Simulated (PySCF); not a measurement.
## Worked example: oscillator strength and radiative lifetime

Ga(H)2(OH)(MeCN) (C2H6GaNO), SMILES N#CC.[GaH2][OH] (of its parts, which are bonded in the computed structure), neutral, multiplicity 1.

The structure is a stationary point at PBE-D3(BJ)/def2-SVP. The structure was generated by enumeration; whether it is a known compound was not checked.

PySCF with TDA-B3LYP/def2-SVPD puts the first singlet state with f over 0.02 at 5.62 eV (vertical), with the transition dipole (0.580, -0.158, -0.137) in atomic units.

Question: Find the oscillator strength, the wavelength and the radiative lifetime that this transition would have in vacuum if emission retraced absorption.

Answer: 
|μ|² = 0.3801 au, so |μ| = 1.57 D. ΔE = 5.62/27.211 = 0.2065 hartree. f = (2/3) ΔE |μ|² = 0.052 (the program prints 0.052).
λ = 1239.84/5.62 = 221 nm; ν = 45328 cm⁻¹.
Einstein's coefficient A = 0.6670 ν² f s⁻¹ (ν in cm⁻¹) = 7.2e7 s⁻¹, so τ = 1/A = 14 ns. This state is S4; the lower singlets have f = 0.003, 0.003, 0.018. The figure is the radiative limit of this one transition; relaxation, internal conversion, crossing to triplets and a medium change what is measured.
